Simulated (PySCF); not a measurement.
Two species compared at the same levels of theory.

First species: 2-furaldehyde, C5H4O2.
Cartesian coordinates in Å at the GFN2-xTB level; atoms count from 1:
```xyz
11
C5H4O2 angstrom
O     -2.7197    0.9626    0.3111
C     -2.0534   -0.0222    0.1071
C     -0.6091   -0.0468    0.0217
C      0.3268    0.9600    0.1428
C      1.5822    0.3526   -0.0289
C      1.3281   -0.9746   -0.2427
O      0.0208   -1.2245   -0.2145
H     -2.5106   -1.0202   -0.0343
H      0.1145    1.9923    0.3310
H      2.5409    0.8276    0.0012
H      1.9848   -1.8042   -0.4205
```

Second species: methyl isocyanide, C2H3N.
SMILES with atom numbers: `[C-:1]#[N+:2][CH3:3]` (hydrogens: H4, H5, H6 on C3)

Levels: CAM-B3LYP/def2-SVPD for dipole moment, HOMO energy, LUMO energy, HOMO–LUMO gap, static isotropic polarisability and electronic spatial extent ⟨r²⟩ about the centre of nuclear charge; TDDFT CAM-B3LYP/def2-SVPD for lowest singlet excitation; TDA CAM-B3LYP/def2-SVPD for lowest triplet excitation (Tamm–Dancoff); GFN2-xTB for rotational constant A and rotational constant C. Geometries: GFN2-xTB. Each species is one conformer at its optimised geometry, gas phase, non-relativistic unless stated; the electronic structure was computed with PySCF and density fitting.

Dipoles, sizes and rotational constants follow the conformer. The torsions of the flexible species, by atom-mapped SMILES:
- `[O:1]=[CH:2][c:3]1[cH:4][cH:5][cH:6][o:7]1`: O1–C2–C3–C4 0°

Question: Which of the two has the higher rotational constant C, and by how much?

Answer: The second: 10.329 GHz against 1.651 GHz, a difference of 8.678 GHz.

Question: Which of the two has the higher rotational constant A, and by how much?

Answer: The second: 157.814 GHz against 8.280 GHz, a difference of 149.534 GHz.

Question: Which of the two has the higher S1 energy, and by how much?

Answer: The second: 8.12 eV against 3.91 eV, a difference of 4.21 eV.

Question: Which has the higher T1 energy?

Answer: The second: 5.94 eV against 3.11 eV, a difference of 2.83 eV.

Question: Which of the two has the higher LUMO energy, and by how much?

Answer: The second: 1.08 eV against -0.87 eV, a difference of 1.95 eV.

Question: Which of the two has the higher dipole moment, and by how much?

Answer: The second: 3.86 D against 3.78 D, a difference of 0.08 D.

Question: Which has the higher HOMO–LUMO gap?

Answer: The second: 11.22 eV against 7.68 eV, a difference of 3.54 eV.

Question: Which has the higher HOMO energy?

Answer: The first: -8.55 eV against -10.14 eV, a difference of 1.59 eV.

On the first: The vertical singlet–triplet gap S1 − T1 is 0.80 eV (TDDFT singlet less Tamm–Dancoff triplet; S1: HOMO−1→LUMO, weight 0.93; T1: HOMO→LUMO, weight 0.92). In wavenumbers S1 is 31500 cm⁻¹ (1 eV = 8065.54 cm⁻¹).

On the second: S1 lies 3.10 eV below the HOMO–LUMO gap. The polarisability is 4.39 Å³ as a volume (1 au = 0.148185 Å³), or 1.35 au for each of the 22 electrons.

Of two timed runs behind this (TDDFT CAM-B3LYP/def2-SVPD; inputs of 6 to 11 atoms), the shorter took 3.7 s of wall time and the longer 26 s, on one thread (processor not recorded).
